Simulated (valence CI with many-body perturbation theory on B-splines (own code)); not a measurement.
## Ac LXXV: electric-dipole lines

Computed by relativistic CI+MBPT: five valence electrons over a frozen Dirac-Fock core [Ne], a basis of 9 s, 9 p, 8 d, 6 f, 3 g, 1 h functions for each j, with the one-electron correlation potential Σ1 (screened to all orders), the two-electron term Σ2, the three-electron term Σ3, Breit, model QED; selected single and double excitations, second order for the rest (own B-spline code, finite nucleus).

The last digits are not significant, and no measured levels were compared; by estimate large intervals hold to a few tenths of a per cent, small ones and those within an open d or f shell to about a per cent. Among the levels kept, up to 620 cm⁻¹ of a level comes from second order outside the variational space, and about a tenth of that is noise between levels of different J, which matters for small intervals.

Lines 101 to 150 of 246 in falling wavelength, among levels below 1732.8 eV, chosen from the strongest by gf and those to the six lowest levels. Wavelengths and rates use the calculated energies. Electric multipoles are in the length gauge, E1 and E2 with the static RPA response of the core. Weak lines are less certain than strong ones. Lines between different terms over intervals too small for the method are left out, as are lines whose strength nearly cancels. The highest levels of a list are the least certain.

Levels are named by their leading jj configuration (3d3/2^4 stands for four electrons in 3d with j = 3/2), which in mixed levels can hold well under half, so a name can repeat and another be missing. Letters in brackets count levels of one name in rising energy.

| λ vac (Å) | Upper | Lower | A (s⁻¹) | S (a.u.) |
| --- | --- | --- | --- | --- |
| 39.71 | (3s^2 3p1/2 3d3/2 3d5/2) J=7/2 [a] | (3s^2 3p1/2 3p3/2 3d5/2) J=7/2 [a] | 4.96e+09 | 1.23e-03 |
| 39.56 | (3s^2 3p1/2 3d3/2 3d5/2) J=9/2 | (3s^2 3p1/2 3p3/2 3d5/2) J=9/2 | 2.54e+10 | 7.77e-03 |
| 39.38 | (3s^2 3p1/2 3d3/2^2) J=5/2 | (3s^2 3p1/2 3p3/2 3d3/2) J=5/2 [a] | 1.28e+10 | 2.32e-03 |
| 39.36 | (3s 3p1/2^2 3d3/2^2) J=5/2 | (3s 3p1/2^2 3p3/2 3d3/2) J=5/2 [a] | 1.50e+10 | 2.71e-03 |
| 39.05 | (3s^2 3p1/2 3d3/2 3d5/2) J=5/2 [b] | (3s^2 3p1/2 3p3/2 3d5/2) J=3/2 [b] | 5.87e+09 | 1.03e-03 |
| 38.88 | (3s^2 3p1/2 3d3/2^2) J=3/2 | (3s^2 3p1/2 3p3/2 3d3/2) J=5/2 [b] | 1.77e+10 | 2.05e-03 |
| 38.25 | (3s^2 3p1/2 3p3/2 3d3/2) J=1/2 [b] | (3s^2 3p1/2 3p3/2^2) J=1/2 | 2.88e+09 | 1.59e-04 |
| 37.83 | (3s^2 3p1/2 3p3/2 3d3/2) J=3/2 [b] | (3s^2 3p1/2 3p3/2^2) J=1/2 | 2.48e+09 | 2.65e-04 |
| 37.82 | (3s^2 3p1/2 3p3/2 3d3/2) J=5/2 [b] | (3s^2 3p1/2 3p3/2^2) J=5/2 | 5.26e+09 | 8.42e-04 |
| 37.72 | (3s^2 3p1/2 3d3/2 3d5/2) J=5/2 [b] | (3s^2 3p1/2 3p3/2 3d5/2) J=7/2 [b] | 5.59e+09 | 8.89e-04 |
| 36.47 | (3s 3p1/2^2 3d3/2^2) J=1/2 | (3s 3p1/2^2 3p3/2 3d3/2) J=3/2 [a] | 2.75e+10 | 1.32e-03 |
| 36.26 | (3s^2 3p1/2 3p3/2 3d3/2) J=5/2 [b] | (3s^2 3p1/2 3p3/2^2) J=3/2 | 8.85e+08 | 1.25e-04 |
| 35.67 | (3s^2 3p1/2 3p3/2 3d3/2) J=3/2 [b] | (3s^2 3p1/2 3p3/2^2) J=5/2 | 6.87e+09 | 6.16e-04 |
| 34.63 | (3s^2 3p1/2 3p3/2 3d3/2) J=1/2 [b] | (3s^2 3p1/2 3p3/2^2) J=3/2 | 1.44e+10 | 5.89e-04 |
| 34.59 | (3s^2 3p1/2 3p3/2^2) J=3/2 | (3s^2 3p1/2^2 3d5/2) J=5/2 | 1.53e+07 | 1.25e-06 |
| 34.29 | (3s^2 3p1/2 3p3/2 3d3/2) J=3/2 [b] | (3s^2 3p1/2 3p3/2^2) J=3/2 | 6.86e+08 | 5.45e-05 |
| 34.11 | (3s^2 3p1/2 3d3/2 3d5/2) J=7/2 [b] | (3s^2 3p1/2 3p3/2 3d5/2) J=9/2 | 5.36e+09 | 8.40e-04 |
| 33.28 | (3s^2 3p1/2 3p3/2^2) J=5/2 | (3s^2 3p1/2^2 3d5/2) J=5/2 | 1.15e+08 | 1.26e-05 |
| 32.97 | (3s 3p1/2^2 3p3/2 3d5/2) J=5/2 [a] | (3s^2 3p1/2 3p3/2 3d3/2) J=3/2 [b] | 5.89e+09 | 6.25e-04 |
| 32.70 | (3s^2 3p1/2 3d3/2 3d5/2) J=7/2 [b] | (3s^2 3p1/2 3p3/2 3d5/2) J=7/2 [a] | 7.55e+09 | 1.04e-03 |
| 31.82 | (3s 3p1/2^2 3p3/2 3d5/2) J=3/2 [a] | (3s^2 3p1/2 3p3/2 3d3/2) J=3/2 [b] | 1.90e+10 | 1.21e-03 |
| 31.53 | (3s 3p1/2^2 3p3/2 3d5/2) J=3/2 [a] | (3s^2 3p1/2 3p3/2 3d3/2) J=1/2 [b] | 1.01e+10 | 6.26e-04 |
| 30.67 | (3s 3p1/2^2 3p3/2 3d5/2) J=7/2 [a] | (3s^2 3p1/2 3p3/2 3d3/2) J=5/2 [b] | 1.26e+10 | 1.44e-03 |
| 29.50 | (3s 3p1/2^2 3p3/2 3d5/2) J=5/2 [b] | (3s^2 3p1/2 3p3/2 3d3/2) J=3/2 [b] | 8.20e+09 | 6.24e-04 |
| 29.39 | (3s 3p1/2^2 3p3/2 3d5/2) J=1/2 | (3s^2 3p1/2 3p3/2 3d3/2) J=1/2 [b] | 4.24e+10 | 1.06e-03 |
| 29.28 | (3s 3p1/2^2 3p3/2 3d5/2) J=7/2 [b] | (3s^2 3p1/2 3p3/2 3d3/2) J=5/2 [b] | 2.07e+10 | 2.05e-03 |
| 28.52 | (3s^2 3p1/2 3d3/2 3d5/2) J=5/2 [a] | (3s^2 3p1/2 3p3/2 3d3/2) J=3/2 [b] | 1.35e+10 | 9.24e-04 |
| 28.18 | (3s 3p1/2^2 3p3/2 3d5/2) J=5/2 [b] | (3s^2 3p1/2 3p3/2 3d3/2) J=5/2 [b] | 1.16e+10 | 7.67e-04 |
| 27.10 | (3s 3p1/2^2 3p3/2 3d5/2) J=3/2 [a] | (3s^2 3p1/2 3p3/2 3d3/2) J=3/2 [a] | 1.98e+10 | 7.78e-04 |
| 26.84 | (3s^2 3p1/2 3p3/2 3d5/2) J=3/2 [a] | (3s^2 3p1/2 3p3/2^2) J=1/2 | 5.07e+09 | 1.93e-04 |
| 26.70 | (3s^2 3p1/2 3p3/2 3d5/2) J=7/2 [a] | (3s^2 3p1/2 3p3/2^2) J=5/2 | 2.55e+09 | 1.92e-04 |
| 26.11 | (3s 3p1/2^2 3p3/2 3d5/2) J=3/2 [a] | (3s 3p1/2^2 3p3/2^2) J=1/2 | 4.78e+10 | 1.68e-03 |
| 25.76 | (3s 3p1/2^2 3p3/2 3d5/2) J=3/2 [a] | (3s 3p1/2^2 3p3/2^2) J=3/2 | 2.03e+11 | 6.85e-03 |
| 25.73 | (3s^2 3p1/2 3p3/2 3d5/2) J=3/2 [a] | (3s^2 3p1/2 3p3/2^2) J=5/2 | 5.61e+10 | 1.89e-03 |
| 25.51 | (3s^2 3p1/2 3p3/2 3d5/2) J=5/2 [a] | (3s^2 3p1/2 3p3/2^2) J=5/2 | 2.95e+11 | 1.45e-02 |
| 25.40 | (3s 3p1/2^2 3p3/2 3d5/2) J=5/2 [b] | (3s^2 3p1/2 3p3/2 3d3/2) J=3/2 [a] | 3.19e+10 | 1.55e-03 |
| 25.39 | (3s^2 3p1/2 3d3/2 3d5/2) J=7/2 [a] | (3s^2 3p1/2 3p3/2 3d3/2) J=7/2 | 1.55e+11 | 1.00e-02 |
| 25.20 | (3s 3p1/2^2 3p3/2 3d5/2) J=3/2 [b] | (3s^2 3p1/2 3p3/2 3d3/2) J=3/2 [a] | 1.59e+10 | 5.03e-04 |
| 25.17 | (3s^2 3p1/2 3d3/2 3d5/2) J=5/2 [b] | (3s^2 3p1/2 3p3/2 3d3/2) J=3/2 [b] | 6.39e+11 | 3.02e-02 |
| 25.12 | (3s 3p1/2^2 3p3/2 3d5/2) J=3/2 [b] | (3s^2 3p1/2 3p3/2 3d3/2) J=1/2 [a] | 2.11e+10 | 6.59e-04 |
| 25.09 | (3s^2 3p1/2 3d3/2 3d5/2) J=5/2 [a] | (3s^2 3p1/2 3p3/2 3d3/2) J=7/2 | 3.87e+10 | 1.81e-03 |
| 25.07 | (3s 3p1/2^2 3p3/2 3d5/2) J=5/2 [b] | (3s^2 3p1/2 3p3/2 3d3/2) J=5/2 [a] | 3.98e+10 | 1.86e-03 |
| 25.00 | (3s^2 3p1/2 3p3/2 3d5/2) J=3/2 [a] | (3s^2 3p1/2 3p3/2^2) J=3/2 | 4.55e+11 | 1.40e-02 |
| 24.79 | (3s 3p1/2^2 3p3/2 3d5/2) J=5/2 [a] | (3s 3p1/2^2 3p3/2^2) J=5/2 | 4.86e+11 | 2.19e-02 |
| 24.79 | (3s^2 3p1/2 3p3/2 3d5/2) J=5/2 [a] | (3s^2 3p1/2 3p3/2^2) J=3/2 | 1.72e+11 | 7.76e-03 |
| 24.78 | (3s^2 3p1/2^2 3d5/2) J=5/2 | (3s^2 3p1/2^2 3p3/2) J=3/2 | 6.88e+11 | 3.10e-02 |
| 24.67 | (3s^2 3p1/2 3d3/2 3d5/2) J=5/2 [a] | (3s^2 3p1/2 3p3/2 3d3/2) J=3/2 [a] | 4.79e+11 | 2.13e-02 |
| 24.66 | (3s^2 3p1/2 3p3/2 3d5/2) J=3/2 [b] | (3s^2 3p1/2 3p3/2^2) J=1/2 | 6.99e+11 | 2.07e-02 |
| 24.63 | (3s^2 3p1/2 3d3/2 3d5/2) J=7/2 [a] | (3s^2 3p1/2 3p3/2 3d3/2) J=5/2 [a] | 5.83e+11 | 3.44e-02 |
| 24.63 | (3s 3p1/2^2 3p3/2 3d5/2) J=1/2 | (3s 3p1/2^2 3p3/2^2) J=1/2 | 7.21e+11 | 1.06e-02 |

Time and hardware: the calculation behind this took 2.8 min of wall time on one thread of Intel Xeon Platinum 8488C (Sapphire Rapids). The host was shared with other jobs, which can slow a run.
